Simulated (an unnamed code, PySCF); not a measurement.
Energy difference 2 R1 + R2 + R3 + 3 R4 → 6 P1 + P2, each structure at its B3LYP-D3(BJ)/def2-SVP stationary point, reached from a drawn start (curvature not checked).
P1: H2 (SMILES [H][H]), charge 0, multiplicity 1.
R1: H2O (SMILES O), charge 0, multiplicity 1.
R2: HCl (SMILES Cl), charge 0, multiplicity 1.
R3: HF (SMILES F), charge 0, multiplicity 1.
R4: SiH4 (SMILES [SiH4]), charge 0, multiplicity 1.
P2: ClFH6O2Si3 (SMILES F[Si](Cl)(O[SiH3])O[SiH3]), charge 0, multiplicity 1.

P less R. No zero-point or thermal terms. One arrangement of each flexible species, with no search for the lowest.

Cores are frozen in the correlated methods.

Programs: the unnamed code with Gaussian orbitals; PySCF for the D3/D4 terms. No computed number here is a measurement.

PBE/def2-TZVPP gives -114.71 kcal/mol for the reaction energy.

How do the other levels lie against it? Give each less PBE: PBE-D3(BJ)/def2-TZVPP, r2SCAN/def2-TZVPP, B3LYP/def2-TZVPP, wB97M-V/def2-TZVPP, MP2/cc-pV(Q+d)Z, CCSD(T)/cc-pV(T+d)Z.

PBE-D3(BJ)/def2-TZVPP -4.36; r2SCAN/def2-TZVPP -18.11; B3LYP/def2-TZVPP -6.04; wB97M-V/def2-TZVPP -15.14; MP2/cc-pV(Q+d)Z -25.08; CCSD(T)/cc-pV(T+d)Z -14.79 kcal/mol. 0 of 6 lie above PBE; the widest gap is to MP2/cc-pV(Q+d)Z.
